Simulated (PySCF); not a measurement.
Unrelated species, one level of theory. Theory: TDDFT PBE0/def2-SVPD, vertical, gas phase, core orbitals frozen in the response in PySCF 2.14.0, density-fitted response routines. Geometries: GFN2-xTB; one conformer of each isolated species. Triplets are in the Tamm–Dancoff approximation.

Question: Rank by computed lowest singlet excitation energy, lowest first.
A. `C=C(CC)[C@H]1[C@@H]2C[C@@H]21`
B. `CC[C@@H]1[C@H]2C[C@@H]3[C@H]2[C@@H]31`
C. `CC[Si@@H](N)P`
D. `C=C(C)C(=C)/C=C\C`
E. `C(=C1CC1)C1CCC1`
F. `CC1=CC=C[C@@H](C)C1`
G. `C=CC(=C)C1CCC1`
H. `FCC(C#N)(C)C`

Answer: F (4.72 eV), D (5.01 eV), G (5.74 eV), C (6.16 eV), A (6.29 eV), E (6.60 eV), B (6.97 eV), H (7.83 eV).

```
                               SMILES  S1 (eV)  α (au)  HOMO (eV)  LUMO (eV)  gap (eV)      S1 mainly
                  CC1=CC=C[C@@H](C)C1     4.72    92.8      -5.95      -0.55      5.40      H→L (98%)
                    C=C(C)C(=C)/C=C\C     5.01    98.7      -6.39      -0.86      5.53      H→L (86%)
                       C=CC(=C)C1CCC1     5.74    94.4      -6.70      -0.73      5.97      H→L (96%)
                        CC[Si@@H](N)P     6.16    87.5      -7.14       0.23      7.37      H→L (72%)
        C=C(CC)[C@H]1[C@@H]2C[C@@H]21     6.29    89.8      -7.03       0.31      7.34      H→L (80%)
                      C(=C1CC1)C1CCC1     6.60    94.2      -6.92       0.30      7.22    H-1→L (94%)
CC[C@@H]1[C@H]2C[C@@H]3[C@H]2[C@@H]31     6.97    84.4      -7.11       0.91      8.02      H→L (85%)
                         CC(C)(C#N)CF     7.83    63.7      -9.45       0.29      9.74  H-1→L+1 (38%)
```

H and L stand for HOMO and LUMO.

Mean S1 by what the SMILES shows (count): single bonds only 6.56 eV (2); a double or triple bond but no aromatic ring 6.03 eV (6).

- `CC1=CC=C[C@@H](C)C1`: Löwdin shares by element: HOMO carbon 75% or more (atoms not listed hold the other 25%); LUMO carbon 73% or more (atoms not listed hold the other 27%).
- `C=C(C)C(=C)/C=C\C`: Löwdin shares by element: HOMO carbon 64% or more (atoms not listed hold the other 36%); LUMO carbon 66% or more (atoms not listed hold the other 34%).
- `C=CC(=C)C1CCC1`: Löwdin shares by element: HOMO carbon 84% or more (atoms not listed hold the other 17%); LUMO carbon 79% or more (atoms not listed hold the other 21%).
- `CC[Si@@H](N)P`: Löwdin shares by element: HOMO phosphorus 45%, silicon 16%, nitrogen 15%, hydrogen 10% or more; LUMO silicon 22%, phosphorus 15%, nitrogen 10%, hydrogen 9% or more (atoms not listed hold the other 44%).
- `C=C(CC)[C@H]1[C@@H]2C[C@@H]21`: Löwdin shares by element: HOMO carbon 63% or more (atoms not listed hold the other 37%); LUMO carbon 58% or more, hydrogen 13% or more (atoms not listed hold the other 29%).
- `C(=C1CC1)C1CCC1`: Löwdin shares by element: HOMO carbon 75% or more (atoms not listed hold the other 25%); LUMO carbon 60% or more (atoms not listed hold the other 40%).
- `CC[C@@H]1[C@H]2C[C@@H]3[C@H]2[C@@H]31`: Löwdin shares by element: HOMO carbon 72% or more (atoms not listed hold the other 28%); LUMO carbon 26% or more, hydrogen 14% or more (atoms not listed hold the other 60%).
- `CC(C)(C#N)CF`: Löwdin shares by element: HOMO carbon 44% or more, nitrogen 30% (atoms not listed hold the other 26%); LUMO carbon 34% or more, nitrogen 11% (atoms not listed hold the other 55%).

Timing: 8 timed runs behind this (TDDFT PBE0/def2-SVPD; inputs of 15 to 20 atoms) took 20 s to 2.9 min of wall time each (median 56 s), on one thread of various Arm Neoverse and Intel Xeon processors (where recorded). Some hosts were shared with other jobs, which can slow a run.
